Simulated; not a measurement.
Bk37+, configuration [Kr] 4d9 4f14 5d1 (not the ground configuration). Calculated with a radial shooting solver on a logarithmic mesh with Libxc functionals: scalar-relativistic Kohn-Sham, PBE, spin-polarised, spherical densities, finite nucleus; open shells are filled with parallel spins first (spin-orbit coupling, left out, can overturn this in heavy ions); Fermi nuclear charge, rms radius 5.82 fm (estimated from 0.836 A^(1/3) + 0.57 fm).

Normalised radial functions P(r) = r R(r), r in bohr:

```
   r/bohr * 5d up (the largest magnitude, 1.34, reaches the edge; | marks zero)
 0.001475                             *
 0.002183                             *
  0.00323                             *
 0.004781                             *
 0.007075                             *
  0.01047                             *
   0.0155                             |*
  0.02293                             |  *
  0.03394                             |     *
  0.05023                             |          *
  0.07434                             |             *
     0.11                             |         *
   0.1628                       *     |
    0.241         *                   |
   0.3566                          *  |
   0.5278                             |                          *
    0.781                             |                        *
    1.156                             |    *
    1.711                             *
```

5d up: eigenvalue -1113.7 eV, 2 radial nodes at r = 0.143, 0.372 bohr, <r> = 0.623 bohr, 90 % of the charge inside 0.879 bohr.

Timing: the run behind this took 0.22 s on one thread (processor not recorded).
